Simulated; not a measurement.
**Abstraction of H: C2H7FSi + SiH(OH)2(SiH2) → C2H6FSi + SiH(OH)2(SiH3)**

Species: C2H7FSi `CC[SiH2]F`, singlet; SiH(OH)2(SiH2), doublet; C2H6FSi `[CH2]C[SiH2]F`, doublet; SiH(OH)2(SiH3), singlet. A radical takes H: the energy is the difference in strength between the C–H bond broken and the Si–H bond made.

Shapes, held fixed at every level: PBE0-D4/def2-TZVP. Flexible molecules stand in one conformer, not always the lowest. Programs: an electronic-structure code. The zero-point and thermal change to 298 K, harmonic and unscaled (PBE0-D4/def2-TZVP), is -12.7 kJ/mol.

```json
{"level": "MP2/def2-SVP", "kind": "perturbation theory", "ΔH(298 K) (kJ/mol)": "+58.4", "less CCSD(T)/CBS estimate": "+16.4"}
{"level": "HF/def2-SVP", "kind": "Hartree–Fock", "ΔH(298 K) (kJ/mol)": "+28.3", "less CCSD(T)/CBS estimate": "-13.7"}
{"level": "HF/def2-TZVPP", "kind": "Hartree–Fock", "ΔH(298 K) (kJ/mol)": "+22.5", "less CCSD(T)/CBS estimate": "-19.5"}
{"level": "PBE-D4/def2-TZVPP", "kind": "GGA", "ΔH(298 K) (kJ/mol)": "+46.8", "less CCSD(T)/CBS estimate": "+4.8"}
{"level": "BHLYP-D4/def2-TZVPP", "kind": "global hybrid", "ΔH(298 K) (kJ/mol)": "+34.5", "less CCSD(T)/CBS estimate": "-7.5"}
{"level": "CCSD(T)/def2-TZVPP", "kind": "coupled cluster or CI", "ΔH(298 K) (kJ/mol)": "+43.2", "less CCSD(T)/CBS estimate": "+1.2"}
{"level": "CCSD(T)/CBS estimate", "kind": "coupled cluster or CI", "ΔH(298 K) (kJ/mol)": "+42.0", "less CCSD(T)/CBS estimate": "0.0"}
```

The highest level, CCSD(T)/CBS estimate, gives ΔH(298 K) = +42.0 kJ/mol; the levels span +22.5 to +58.4. The column of differences is taken from that level and isn't an error. No measured value is set beside it here. Open shells run unrestricted. The CBS estimate extrapolates MP2 from def2-TZVPP and def2-QZVPP and adds CCSD(T) − MP2 in the triple-zeta set, cores frozen.

Run times: 20 of the runs behind this (inputs of 9 to 11 atoms) took 2.7 s to 7 min of wall time each (median 6.8 s), on 2 to 4 threads of AMD EPYC 7R13 or Arm Neoverse N1 (where recorded), plus one NVIDIA H100 GPU for 4 of the runs. For example: PBE-D4/def2-TZVPP single point (4 runs), 2.7 to 4.7 s each on 2 to 4 threads; CCSD(T)/def2-TZVPP single point (4 runs), 4.2 s to 7 min each on 2 to 4 threads, plus one NVIDIA H100 GPU for 2 of the runs. Each time covers all that its run computed. Some hosts and some GPUs were shared with other jobs. The program was a development build.
